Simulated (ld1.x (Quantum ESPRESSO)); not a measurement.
**W (Z = 74): ultrasoft pseudisation with PBEsol, scalar-relativistic reference atom.**

Input for ld1.x (Quantum ESPRESSO) 7.5:

```
&input
   title='W', zed=74., rel=1, dft='PBESOL', iswitch=3,
   config='[Xe] 4f14 5d3 6s0 6p0',
   nld=3, rlderiv=2.70, eminld=-10.0, emaxld=5.0, deld=0.04
 /
 &inputp
   pseudotype=3, tm=.true., lloc=-1, rcloc=2.15,
   nlcc=.true., new_core_ps=.true., rcore=0.75,
   which_augfun='PSQ', rmatch_augfun=1.00,
   file_pseudopw='W.UPF', file_wfcaegen='ae.wfc', file_wfcncgen='nc.wfc', file_beta='beta', file_chi='chi', file_wfcusgen='us.wfc'
 /
6
5S  1  0   2.00   0.00  1.35  1.45  0.0
6S  2  0   0.00   0.00  1.35  1.45  0.0
5P  2  1   6.00   0.00  1.75  2.10  0.0
6P  3  1   0.00   0.00  1.75  2.10  0.0
5D  3  2   3.00   0.00  2.00  2.50  0.0
5D  3  2   0.00  -1.85  2.00  2.50  0.0
 &test
   configts(1)='5s2 5p6 5d3 6s0 6p0'
 /
```

Command:

```bash
ld1.x < W.in > W.out
```

Output (shortened: banner, matrices, multipoles, cross overlaps and the repeated all-electron block are left out):

```
[... start of the log left out ...]
     s(4D/4D) =  1.000000  <r> =   0.5115  <r2> =    0.3032  r(max) =   0.4531
     s(4F/4F) =  1.000000  <r> =   0.6065  <r2> =    0.4612  r(max) =   0.4310
     s(5D/5D) =  1.000000  <r> =   1.7510  <r2> =    3.5461  r(max) =   1.4311
     s(6S/6S) =  1.000000  <r> =   2.5970  <r2> =    7.5242  r(max) =   2.3595
     s(6P/6P) =  1.000000  <r> =   3.1486  <r2> =   11.0683  r(max) =   2.8819

     ------------------------ End of All-electron run ------------------------

     --------------------- Generating US pseudopotential ---------------------

      Generating local potential from pseudized AE potential:
      Matching radius rcloc =   2.1500

      Local pseudo, rcloc= 2.162 Estimated cut-off energy=     4.94 Ry

      Computing core charge for nlcc:

       r > 0.76 : true rho core
      Core charge pseudized with two Bessel functions
      Integrated core pseudo-charge :  35.99
      Wfc-us  5S rcutus= 1.449  Estimated cut-off energy=    25.15 Ry
      Wfc-us  6S rcutus= 1.449  Estimated cut-off energy=    47.47 Ry
      Wfc-us  5P rcutus= 2.108  Estimated cut-off energy=    19.62 Ry
      Wfc-us  6P rcutus= 2.108  Estimated cut-off energy=    36.96 Ry
      Wfc-us  5D rcutus= 2.512  Estimated cut-off energy=    18.90 Ry
      Wfc-us  5D rcutus= 2.512  Estimated cut-off energy=    23.44 Ry

     Q pseudized with Bessel functions
     Expected ecutrho=     344.7121 due to l1=  2   l2=  2

 %%%%%%%%%%%%%%%%%%%%%%%%%%%%%%%%%%%%%%%%%%%%%%%%%%%%%%%%%%%%%%%%%%%%%%%%%%%%%%
     Error in routine chargeps (1):
     negative rho
 %%%%%%%%%%%%%%%%%%%%%%%%%%%%%%%%%%%%%%%%%%%%%%%%%%%%%%%%%%%%%%%%%%%%%%%%%%%%%%

     stopping ...
```

The run stopped because the spherical valence density built from the smooth waves and the augmentation charge turned negative at some radius.

The run took about 0.69 s on one core of a shared server CPU.
